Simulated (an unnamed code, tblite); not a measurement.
Forces on Hg(CN)2 (HgC2N2) at its B3LYP-D4/def2-SVP geometry. Charge 0, multiplicity 1.

In the def2 sets Hg takes a core potential; there is no spin–orbit coupling. The xTB rows come from tblite.

GFN1-xTB (tblite), largest force 2.41 eV/Å:

```xyz
5
positions Å, forces eV/Å
Hg    0.000    0.002    0.000    0.000    0.004   -0.001
C    -1.896   -0.093   -0.717   -2.248   -0.123   -0.852
N    -2.981   -0.152   -1.128    1.130    0.065    0.429
C     1.896    0.095    0.717    2.247    0.108    0.854
N     2.981    0.148    1.129   -1.130   -0.054   -0.431
```

GFN2-xTB (tblite), largest force 3.01 eV/Å:

```
Hg 0.000 0.003 0.000
C -2.815 -0.152 -1.066
N 1.588 0.089 0.602
C 2.815 0.136 1.069
N -1.588 -0.076 -0.604
```

PBE-D4/def2-TZVP (unnamed code), largest force 0.76 eV/Å:

```
Hg 0.000 0.002 0.000
C 0.714 0.032 0.269
N -0.426 -0.019 -0.161
C -0.714 -0.035 -0.269
N 0.427 0.021 0.161
```

Run times: 3 timed runs behind this (inputs of 5 atoms) needed up to 1.4 s of wall time each, on 1 to 4 threads of Intel Xeon Platinum 8259CL. The hosts were shared with other jobs. The unnamed code was a development build.
